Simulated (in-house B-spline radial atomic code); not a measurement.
Inner levels of tennessine as electrons are removed. A shift is the extra binding of the orbital against the neutral atom ([Rn] 5f14 6d10 7s2 7p5). The density at the nucleus is averaged over the nuclear charge. Computed with a B-spline radial code for spherical atoms: Dirac-Hartree-Fock, average of the configuration, finite nuclei.

For ions that NIST doesn't list, the configuration is carried over from the isoelectronic series.

```
  ion           configuration  shift of 5f5/2 (eV)  shift of 4f5/2 (eV)  shift of 2p1/2 (eV)  radius of 5f5/2 (bohr)  radius of 4f5/2 (bohr)  radius of 2p1/2 (bohr)  Σ<r²> (bohr²)  change of density at nucleus (bohr⁻³)
   Ts  [Rn] 5f14 6d10 7s2 7p5                    0                    0                    0                 0.62036                 0.23318                0.028064          98.59                                      -
  Ts+  [Rn] 5f14 6d10 7s2 7p4               8.4678               8.4838               8.5019                 0.62035                 0.23318                0.028064         83.388                                   27.9
 Ts2+  [Rn] 5f14 6d10 7s2 7p3               18.032               18.079               18.134                 0.62031                 0.23318                0.028064         72.304                                  119.1
 Ts3+  [Rn] 5f14 6d10 7s2 7p2               28.449               28.546               28.659                 0.62025                 0.23317                0.028064         63.338                                  246.8
 Ts4+  [Rn] 5f14 6d10 7s2 7p1               39.592               39.761               39.954                 0.62015                 0.23317                0.028064         55.705                                  392.8
 Ts5+      [Rn] 5f14 6d10 7s2                    ?                    ?                    ?                       ?                       ?                       ?              ?                                      ?
 Ts6+      [Rn] 5f14 6d10 7s1               65.961               66.377               66.806                 0.61978                 0.23317                0.028064          44.83                                -4182.6
 Ts7+       [Rn] 5f14 6d9 7s1               84.412                85.23               85.954                  0.6188                 0.23316                0.028064         42.009                                -3374.2
 Ts8+       [Rn] 5f14 6d7 7s2               106.96               108.52               109.76                 0.61699                 0.23313                0.028064         40.408                                 4000.8
 Ts9+       [Rn] 5f14 6d6 7s2               126.73               128.87               130.54                 0.61578                 0.23312                0.028064         37.944                                 5244.5
Ts10+       [Rn] 5f14 6d5 7s2               147.06               149.87               152.03                 0.61448                  0.2331                0.028064         35.635                                 6536.7
Ts11+       [Rn] 5f14 6d5 7s1               164.26               167.48               169.98                  0.6139                 0.23309                0.028064         32.535                                  381.2
Ts12+           [Rn] 5f14 6d5               181.89               185.55               188.44                 0.61326                 0.23308                0.028064          29.59                                -6241.6
Ts13+           [Rn] 5f14 6d4               203.67                208.2               211.74                 0.61176                 0.23305                0.028064         27.692                                -5443.3
Ts14+           [Rn] 5f14 6d3               225.94               231.43               235.69                 0.61018                 0.23302                0.028064         25.888                                -4589.6
Ts15+           [Rn] 5f14 6d2                    ?                    ?                    ?                       ?                       ?                       ?              ?                                      ?
Ts16+           [Rn] 5f14 6d1                271.9               279.56               285.48                 0.60684                 0.23296                0.028064         22.527                                -2723.7
Ts17+               [Rn] 5f14                    ?                    ?                    ?                       ?                       ?                       ?              ?                                      ?
Ts18+               [Rn] 5f13               329.19               343.06               350.33                 0.59877                 0.23306                0.028064          20.18                                  588.8
Ts19+               [Rn] 5f12               363.41               382.54               390.29                 0.59289                 0.23294                0.028064         19.437                                   2966
Ts20+               [Rn] 5f11               398.23               422.85                431.2                 0.58719                 0.23281                0.028065         18.726                                 5422.5
```

Task: Fill in the row of Ts5+.

Result: shift of 5f5/2 (eV): 51.384; shift of 4f5/2 (eV): 51.648; shift of 2p1/2 (eV): 51.946; radius of 5f5/2 (bohr): 0.62002; radius of 4f5/2 (bohr): 0.23317; radius of 2p1/2 (bohr): 0.028064; Σ<r²> (bohr²): 49.011; change of density at nucleus (bohr⁻³): 547.9.

Task: Fill in the row of Ts15+.

Result: shift of 5f5/2 (eV): 248.69; shift of 4f5/2 (eV): 255.22; shift of 2p1/2 (eV): 260.27; radius of 5f5/2 (bohr): 0.60854; radius of 4f5/2 (bohr): 0.23299; radius of 2p1/2 (bohr): 0.028064; Σ<r²> (bohr²): 24.169; change of density at nucleus (bohr⁻³): -3683.6.

Task: Fill in the row of Ts17+.

Result: shift of 5f5/2 (eV): 295.56; shift of 4f5/2 (eV): 304.45; shift of 2p1/2 (eV): 311.31; radius of 5f5/2 (bohr): 0.60508; radius of 4f5/2 (bohr): 0.23292; radius of 2p1/2 (bohr): 0.028064; Σ<r²> (bohr²): 20.956; change of density at nucleus (bohr⁻³): -1712.2.

Cost: 21 timed runs behind this took 1.3 to 3.8 s of wall time each (median 1.9 s), on one thread (processor not recorded).
